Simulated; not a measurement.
`C=N[SiH2]Br` + `N[SiH3]` → `[SiH3]N[SiH2]Br` + `C=N` at 600 K and 1 bar (ligand exchange at the Si–N bond).

Computed with an electronic-structure code on PBE0-D4/def2-TZVP structures; ΔE is electronic, products minus reactants. CCSD(T)/CBS adds triple-zeta CCSD(T) − MP2 to the extrapolated MP2 energy (def2 sets, frozen cores). This one scheme is used for every species. For Br outer-core shells are correlated without core-valence functions, which leaves a few kJ/mol of doubt a bond. Scalar relativity is left out up to krypton. Each species was taken in one conformer, which may not be the lowest.

```csv
species,CCSD(T)/CBS energy (Eh),H − E (kJ/mol),S (J/(mol·K))
`C=N[SiH2]Br`,-2957.59030,177.7,399.6
`N[SiH3]`,-346.80422,170.6,320.8
`[SiH3]N[SiH2]Br`,-3209.88376,220.3,459.2
`C=N`,-94.52360,129.6,259.4
```

H − E and S are ideal-gas, rigid-rotor, harmonic terms from PBE0-D4/def2-TZVP, for one conformer and one mirror image of each species. 1 Eh = 2625.50 kJ/mol, R = 8.31446 J/(mol·K).

By hand: ΔE, ΔH, ΔS and ΔG.

ΔE = (-3209.88376) + (-94.52360) − (-2957.59030) − (-346.80422) = -0.01284 Eh = -33.7 kJ/mol. Δ(H − E) = 220.3 + 129.6 − 177.7 − 170.6 = 1.6, so ΔH = -32.1 kJ/mol. ΔS = 459.2 + 259.4 − 399.6 − 320.8 = -1.8 J/(mol·K). ΔG = -32.1 − 600 × (-1.8)/1000 = -31.0 kJ/mol.

By hand: the equilibrium constant, and the temperature at which ΔG would vanish if ΔH and ΔS stayed fixed.

log₁₀ K = −ΔG/(RT ln 10) = 2.7. ΔG = 0 at ΔH/ΔS = 17833 K, far beyond where these terms or the molecules hold.

The number of gas molecules stays the same, so ΔS is small and ΔH decides. A doubt of 5 kJ/mol in ΔE shifts log₁₀ K by 0.4 here. Other conformers and mirror images would add mixing entropy, several J/(mol·K) or more a flexible species. Modes under 60 cm⁻¹, often nearly free rotors, make the harmonic entropy too high. These are equilibria of isolated gas molecules and say nothing of rates. Largest T1 diagnostic: 0.012 (customary marks: 0.02 for closed shells, 0.045 for open ones).

Wall-clock times of runs on species here (5 to 10 atoms): PBE0-D4/def2-TZVP relaxation (4 runs), 4 to 29 s each; PBE0-D4/def2-TZVP vibrational analysis (4 runs), 11 s to 2 min each. They ran on 2 to 4 threads of Arm Neoverse V2 or Intel Xeon Platinum 8488C (where recorded). Some hosts were shared with other jobs. The program was a development build.
